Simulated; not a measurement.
Gas-phase electronic energies from the program, PBE0-D4/def2-TZVP geometries. CCSD(T)/CBS adds triple-zeta CCSD(T) − MP2 to the extrapolated MP2 energy (def2 sets, frozen cores). Functionals use def2-TZVPP. One conformer a species, not always the lowest.

Consider the formal exchange of groups at the Si–N bond: `C=C=N[SiH2]Cl` + `[CH3][Al]([NH2])[OH]` → `[NH2][Al]([OH])[SiH2]Cl` + `C=C=NC`.

| species | PBE energy (Eh) |
| --- | --- |
| `C=C=N[SiH2]Cl` | -882.66194 |
| `[CH3][Al]([NH2])[OH]` | -413.96976 |
| `[NH2][Al]([OH])[SiH2]Cl` | -1124.72224 |
| `C=C=NC` | -171.86733 |

Problem. Work out ΔE.

Solution. ΔE = (-1124.72224) + (-171.86733) − (-882.66194) − (-413.96976) = 0.04213 Eh = +110.6 kJ/mol. CCSD(T)/CBS gives +131.6 kJ/mol.

Largest T1 diagnostic among the species: 0.014.

From PBE to PBE0 (25 % exact exchange), in def2-TZVPP and without D4, ΔE moves by +6.8 kJ/mol.

Wall times of runs on species here: PBE0-D4/def2-TZVP vibrational analysis (2 runs), 80 s to 2.2 min each. They ran on 2 threads of Arm Neoverse V2 (where recorded). Some shared hosts; development build.
